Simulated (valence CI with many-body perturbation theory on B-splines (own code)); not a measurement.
## Fr XVII: key properties

Calculated by configuration interaction combined with many-body perturbation theory (CI+MBPT): three valence electrons over a frozen Dirac-Fock core [Xe] 4f14, radial functions for each j: 9 s, 9 p, 10 d, 8 f, 5 g, 3 h, 1 i, with the one-electron correlation potential Σ1 (screened to all orders), the two-electron term Σ2, the three-electron term Σ3, Breit, model QED; selected single and double excitations, second order for the rest (own B-spline code, finite nucleus).

No measured levels were compared; by estimate terms of the open shell hold to 2 to 4 % of their energy, and close levels can change places. The list stops below the first excitations out of the core. Only levels of the ground parity were solved; by the run's estimate the other parity begins above the list, which can be wrong where configurations are misplaced.

Levels are named by their leading jj configuration (3d3/2^4 stands for four electrons in 3d with j = 3/2), which in mixed levels can hold well under half, so a name can repeat and another be missing.

Rates and lifetimes use the calculated energies. Strong lines usually hold to 10 to 20 %, long lifetimes can be off by a factor of two.

What is the ground level?

(5d3/2^3) J=3/2, composition 56 % 5d3 4F + 32 % 5d3 2D + 8 % 5d3 2P, g = 0.650.

How well does LS coupling describe the low levels?

Among the lowest 19 levels the leading LS term, summed over configurations, holds 59 % on average. For single configurations the figures are 59 % in LS and 91 % in jj coupling. Terms mix most in the J = 3/2 level at 50816 cm⁻¹, where the leading one holds 41 %.

Name the longest-lived excited levels whose lifetime is computed, and their main decay.

(5d3/2^2 5d5/2) J=9/2 at 57190 cm⁻¹ lives 8.65 s, mostly by M1 to (5d3/2^2 5d5/2) J=7/2.

What is the ionisation energy?

350.08 eV; NIST lists 349 ± 3 eV (theoretical).

Time and hardware: the run behind this took 82 s of wall time on one thread of Arm Neoverse V2. The host was shared with other jobs.
